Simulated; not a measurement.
**Ligand exchange: SiH(CH3)(OH)(SiH3) + C2H7AlO2 → SiH(OH)2(SiH3) + C3H9AlO**

Species: SiH(CH3)(OH)(SiH3), singlet; C2H7AlO2 `C[CH2][Al]([OH])[OH]`, singlet; SiH(OH)2(SiH3), singlet; C3H9AlO `C[CH2][Al]([CH3])[OH]`, singlet. The partners trade CH3 for OH: Si–CH3 and Al–OH bonds give way to Si–OH and Al–CH3.

Shapes, held fixed at every level: PBE0-D4/def2-TZVP. Flexible molecules stand in one conformer, not always the lowest. Programs: an electronic-structure code. The zero-point and thermal change to 298 K, harmonic and unscaled (PBE0-D4/def2-TZVP), is -0.8 kJ/mol.

Question: Estimate ΔH(298 K) of this reaction.

Answer: The highest level, CCSD(T)/CBS estimate, gives ΔH(298 K) = +35.4 kJ/mol; the levels span +30.5 to +42.1. The column of differences is taken from that level and isn't an error. No measured value is set beside it here. The CBS estimate extrapolates MP2 from def2-TZVPP and def2-QZVPP and adds CCSD(T) − MP2 in the triple-zeta set, cores frozen. Core time is wall time times threads, on shared x86 and Arm servers, and rough.

```csv
level,kind,ΔH(298 K) (kJ/mol),less CCSD(T)/CBS estimate,core time (sum over the molecules)
HF/def2-SVP,Hartree–Fock,+42.1,+6.7,–
SPW92/def2-TZVPP,LDA,+30.5,-4.9,18 s
r2SCAN-D4/def2-TZVPP,meta-GGA,+34.5,-0.9,57 s
B3LYP-D4/def2-TZVPP,global hybrid,+34.7,-0.7,68 s
wB97M-V/def2-TZVPP,range-separated hybrid,+32.6,-2.8,2.6 min
B2PLYP/def2-TZVPP,double hybrid,+34.8,-0.6,85 s
CCSD(T)/def2-TZVPP,coupled cluster or CI,+35.4,0.0,29 min
CCSD(T)/CBS estimate,coupled cluster or CI,+35.4,0.0,36 min
```

Time and hardware: 32 of the runs behind this (inputs of 10 to 14 atoms) needed 1 s to 2.9 min of wall time each (median 6 s), on 2 to 4 threads of AMD EPYC 7R13 or Arm Neoverse V1 (where recorded), plus one NVIDIA H100 GPU for 2 of the runs. Some hosts and some GPUs were shared, so the times are rough. The program was a development build.
